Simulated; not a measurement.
Consider the redistribution: `[OH][InH][CH2][SiH3]` + `C[SiH]1CO1` → `[SiH3][SiH]1CO1` + `C[CH2][InH][OH]`.

Isolated molecules relaxed with PBE0-D4/def2-TZVP; ΔE leaves out vibrations. CBS: MP2 limit from def2 TZ/QZ plus the TZ coupled-cluster correction, frozen cores. Functionals use def2-TZVPP. def2 core potentials past Kr. For In outer-core shells are correlated without core-valence functions, which leaves a few kJ/mol of doubt a bond. One conformer a species, not always the lowest.

CCSD(T)/CBS gives +73.8 kJ/mol.

**Question.** Another level gave +60.5 kJ/mol. Which?
A. LDA (SPW92)/def2-TZVPP
B. PBE/def2-TZVPP
C. CCSD(T)/def2-TZVPP
D. ωB97M-V/def2-TZVPP

**Answer.** A. LDA (SPW92) 60.5, ωB97M-V 79.2, CCSD(T)/def2-TZVPP 72.0, PBE 54.9 kJ/mol.

Largest T1 diagnostic among the species: 0.015.

At CCSD(T), def2-SVP lies −15.8 kJ/mol from the extrapolated value and def2-TZVPP −1.8 kJ/mol. Leaving LDA and LC-ωPBE aside and taking each functional with its dispersion term where it has one, the values, not all of them listed here, spread over 23.2 kJ/mol, from revPBE-D4 to ωB97M-V. LDA lies +5.6 kJ/mol from PBE without D4. From BLYP to BHLYP (50 % exact exchange), in def2-TZVPP and without D4, ΔE moves by +14.7 kJ/mol.

CCSD(T)/CBS has its own doubt, a few kJ/mol and more with outer-core shells, so smaller differences from it don't rank the levels.

Wall-clock times of runs on species here (10 to 11 atoms): revPBE-D4/def2-TZVPP single point (4 runs), 1.2 to 2.9 s each; PBE0-D4/def2-TZVP vibrational analysis (4 runs), 89 s to 2.9 min each. They ran on 2 to 4 threads of various Arm Neoverse and Intel Xeon processors. The hosts were shared, so the times are rough. The program was a development build.
